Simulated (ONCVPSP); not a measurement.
# Logarithmic derivatives: Pu, ONCV

```json
{"Element": "Pu (Z = 94)", "Generator": "ONCVPSP 4.0.1", "Type": "optimised norm-conserving Vanderbilt (ONCV)", "Functional": "Wu-Cohen", "Relativity": "scalar-relativistic", "Frozen core": "[Xe] 4f14 5d10", "Valence charge": "16", "Reference configuration": "5f5.5 6s2 6p6 6d0.5 7s2", "Partial waves": "6s+7s: rc 2.65 bohr, ncon 4, nbas 9, qcut 5.7 1/bohr, 2 projectors; 6p: rc 2.20 bohr, ncon 4, nbas 7, qcut 6.5 1/bohr, 2 projectors, debl 3.1 Ha; 6d: rc 3.65 bohr, ncon 5, nbas 10, qcut 4.7 1/bohr, 2 projectors, debl 1.9 Ha; 5f: rc 1.40 bohr, ncon 4, nbas 8, qcut 13.5 1/bohr, 2 projectors, debl 1.5 Ha", "Local potential": "polynomial inside 1.30 bohr (lpopt 5, dvloc0 0 Ha)", "Core correction": "Teter function fitted to the true core (icmod 2), fcfact 0.45"}
```

The phase is arctan(r·R′/R) of the radial function R(r), unwrapped; energies in Ha, scanned from -3 to 5 Ha. A pole is an energy at which the radial function vanishes at the test radius. The pseudo phase is shifted by a multiple of π to meet the all-electron one at the reference energy, and phase errors are pseudo minus all-electron; the curves can meet again beyond the range given. Levels narrower than the energy grid can be missing from the lists of poles.

| channel | radius (bohr) | reference energy (Ha) | poles, all-electron | poles, pseudo | unbroken range about the reference energy with phases within 0.05 rad | phase error 1 Ha above the reference energy (rad) |
| --- | --- | --- | --- | --- | --- | --- |
| s | 2.70 | -0.15 | -1.80, 1.90 | -1.80, 1.88 | below 3.2 | -0.001 |
| p | 2.23 | -0.87 | -0.17 | -0.17 | below 2.4 | -0.000 |
| d | 3.70 | -0.07 | 0.15, 1.89, 4.68 | 0.15, 1.89, 3.60 | below 2.8 | -0.004 |
| f | 1.42 | -0.13 | 1.49 | 1.49 | the whole range | -0.000 |

Note: ghosts flagged at negative energy: s at -99.4 eV; GHOST(+) flagged for p at 67.0 eV, d at 96.2 eV. A true bound ghost makes a file unfit for plane-wave use.

Phases in the f channel:

```csv
E (Ha),all-electron,pseudo
-2.98,1.103,1.103
-2.54,1.023,1.023
-2.10,0.897,0.897
-1.66,0.675,0.675
-1.22,0.253,0.253
-0.78,-0.404,-0.404
-0.34,-0.936,-0.936
0.10,-1.223,-1.223
0.54,-1.383,-1.383
0.98,-1.486,-1.486
1.42,-1.560,-1.560
1.86,-1.620,-1.621
2.30,-1.675,-1.675
2.74,-1.728,-1.728
3.18,-1.785,-1.785
3.62,-1.853,-1.853
4.06,-1.941,-1.940
4.50,-2.066,-2.065
4.94,-2.264,-2.263
```

The phases are scanned on a grid, which can step over a narrow ghost, so a range of agreement may be shorter than given.

The ONCVPSP run behind this took 7.2 s of wall time on one thread (processor not recorded).
